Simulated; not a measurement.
Basis sets compared for Mo(C6H5CCH)(CO)3 (C₁₁H₆MoO₃). The state is a singlet with charge 0. Geometry PBE-D4/def2-SVP. The program on 2 threads of AMD EPYC 7R13 on a shared host and a share (18 GiB) of an NVIDIA H100 80GB HBM3; times are rough, and most runs start from earlier orbitals.

```xyz
21

Mo    0.221   -0.869    0.284
C    -0.589    1.180   -0.615
C    -1.663    1.390   -1.531
C    -2.572    1.607   -2.323
C    -0.812    1.174    0.801
C     0.281    1.014    1.715
C     1.592    0.797    1.220
C     1.837    0.787   -0.195
C     0.759    0.945   -1.100
H    -3.379    1.776   -3.023
H    -1.833    1.314    1.179
H     0.091    1.018    2.796
H     2.424    0.638    1.920
H     2.852    0.617   -0.577
H     0.933    0.912   -2.183
C    -1.128   -1.879    1.311
O    -1.939   -2.449    1.930
C     1.503   -2.282    0.780
O     2.285   -3.096    1.082
C    -0.281   -1.984   -1.267
O    -0.584   -2.611   -2.204
```

In the def2 sets Mo takes a core potential; there is no spin–orbit coupling. Single mean-field runs in def2-TZVP are fitted with def2-universal-jkfit.

Binding counts from free atoms (Mo septet, C triplet, H doublet, O triplet) in the same basis, without a counterpoise term.

| level | functions | energy (Eh) | HOMO (eV) | LUMO (eV) | binding per atom (eV) | wall time |
| --- | --- | --- | --- | --- | --- | --- |
| PBE-D4/def2-SVP | 257 | -715.5407 | -5.29 | -2.72 | 5.75 | 4.1 s |
| PBE0-D4/def2-SVP | 257 | -715.4850 | -6.16 | -2.02 | 5.52 | 3.3 s |

(1) Estimate the rows for PBE-D4/def2-TZVP, PBE0-D4/def2-TZVP.

Results:

(1) 
```
            level  functions  energy (Eh)  HOMO (eV)  LUMO (eV)  binding per atom (eV)  wall time
 PBE-D4/def2-TZVP        510    -716.2817      -5.40      -2.83                   5.67      2.7 s
PBE0-D4/def2-TZVP        510    -716.2244      -6.20      -2.08                   5.44      2.6 s
```
